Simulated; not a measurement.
Results of a calculation; reference values are marked as such.
Polarisability of neutral hassium, [Rn] 5f14 6d6 7s2, at imaginary frequency. Level of theory: scalar-relativistic Kohn-Sham, LB94 model potential, spin-polarised, spherical densities, finite nucleus; open shells are filled with parallel spins first (spin-orbit coupling, left out, can overturn this in heavy ions); Fermi nuclear charge, rms radius 5.97 fm (estimated from 0.836 A^(1/3) + 0.57 fm) (a radial shooting solver on a logarithmic mesh with Libxc functionals). Response by self-consistent Sternheimer equations with the Hartree and adiabatic LDA kernel, the relativistic mass of each level held fixed and spin-orbit coupling left out.

| w (hartree) | alpha1(iw) (bohr^3) |
|---|---|
| 0.00266 | 38.68 |
| 0.0143 | 38.60 |
| 0.0360 | 38.22 |
| 0.0697 | 37.04 |
| 0.118 | 34.47 |
| 0.186 | 30.19 |
| 0.280 | 24.56 |
| 0.413 | 18.57 |
| 0.605 | 13.12 |
| 0.892 | 8.682 |
| 1.35 | 5.348 |
| 2.12 | 3.013 |
| 3.59 | 1.492 |
| 6.94 | 0.5835 |
| 17.5 | 0.1328 |

Static values: alpha1 = 38.68 bohr^3 (5.731 angstrom^3; uncoupled 81.27). C6 = 469.1, triple-dipole C9 = 12410 atomic units. One-pole (London) frequency 4 C6 / (3 alpha1^2) = 0.418 hartree, against 0.359 for minus the highest occupied eigenvalue. Recommended static value: 36 bohr^3 (Schwerdtfeger and Nagle, 2023 table).

The calculation behind this took 2.4 s of wall time on one thread (processor not recorded).
